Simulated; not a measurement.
Species: Lr I. Configuration: [Hg] 5f14 6p5 7s2 7p1 6f1 (not the ground configuration).

All-electron calculation, scalar-relativistic Kohn-Sham, TASK exchange with Perdew-Wang LDA correlation, spin-polarised, spherical densities, finite nucleus; open shells are filled with parallel spins first (spin-orbit coupling, left out, can overturn this in heavy ions); meta-GGA in the generalised Kohn-Sham scheme; Fermi nuclear charge, rms radius 5.95 fm (estimated from 0.836 A^(1/3) + 0.57 fm). Program: a radial shooting solver on a logarithmic mesh with Libxc functionals.

Energy parts (eV):
part                       energy
total                 -1020236.41
kinetic                1268365.11
electron-nucleus      -2644983.29
Hartree                 372082.76
exchange-correlation    -15700.99

Orbitals (lengths in bohr, moments of r in powers of bohr; r(90%) holds 90 % of the orbital's charge):
orbital  occ.  eigenvalue (eV)    <1/r>  r(90%)      <r^2>
1s up       1        -153945.0    153.0  0.0215  0.0001869
1s down     1        -153944.9    153.0  0.0215  0.0001869
2s up       1        -30183.60    36.16  0.0754   0.002749
2s down     1        -30183.56    36.16  0.0754   0.002749
2p up       3        -23910.83    27.98  0.0761   0.002643
2p down     3        -23910.76    27.98  0.0761   0.002643
3s up       1        -7915.310    13.15   0.183    0.01770
3s down     1        -7915.284    13.15   0.183    0.01770
3p up       3        -6213.727    10.90   0.197    0.02002
3p down     3        -6213.696    10.90   0.197    0.02002
3d up       5        -4986.364    9.948   0.186    0.01688
3d down     5        -4986.329    9.948   0.186    0.01688
4s up       1        -2163.341    5.766   0.380    0.07986
4s down     1        -2163.277    5.766   0.380    0.07986
4p up       3        -1608.535    4.893   0.421    0.09668
4p down     3        -1608.461    4.893   0.421    0.09667
4d up       5        -1138.896    4.405   0.444     0.1043
4d down     5        -1138.815    4.405   0.444     0.1043
4f up       7        -672.5854    4.059   0.443    0.09734
4f down     7        -672.5106    4.059   0.443    0.09733
5s up       1        -520.0461    2.682   0.757     0.3225
5s down     1        -519.8821    2.682   0.757     0.3225
5p up       3        -340.1132    2.256   0.870     0.4212
5p down     3        -339.9873    2.256   0.870     0.4211
5d up       5        -176.0038    1.899    1.02     0.5642
5d down     5        -175.8363    1.901    1.02     0.5631
6s up       1         -88.3894    1.146    1.66      1.529
6s down     1         -87.4508    1.150    1.66      1.522
6p up       3         -44.8837   0.8896    2.11      2.412
6p down     2         -43.6956   0.8891    2.12      2.429
5f up       7         -25.8051    1.364    1.53      1.134
5f down     7         -25.2706    1.371    1.52      1.121
7s up       1         -13.2032   0.3981    4.56      11.13
7s down     1         -12.3935   0.4153    4.35      10.26
7p up       1          -6.4943   0.3096    5.66      17.64
6f up       1          -0.2362  0.05120    28.9      495.8

The highest occupied level is 6f up at -0.236 eV. The spin density at the nucleus is -123.67 e/bohr^3 (1s -21.01, 2s 0.61, 3s 2.58, 4s -0.43, 5s 6.18, 6s -50.95, 7s -60.66). The density falls to 0.001 e/bohr^3 at r = 5.02 bohr. The electron density at the nucleus is 1.794e+07 e/bohr^3 (large components only). Summed over all electrons, <r^2> = 578.0 bohr^2, which gives a Langevin (diamagnetic) susceptibility term of -458 x 10^-6 cm^3/mol. Spin moment in Bohr magnetons: 3.

Empty levels of this run are not shown, since the potential may be unsettled where no density lies.

Timing: the calculation behind this took 0.93 s of wall time on one thread (processor not recorded).
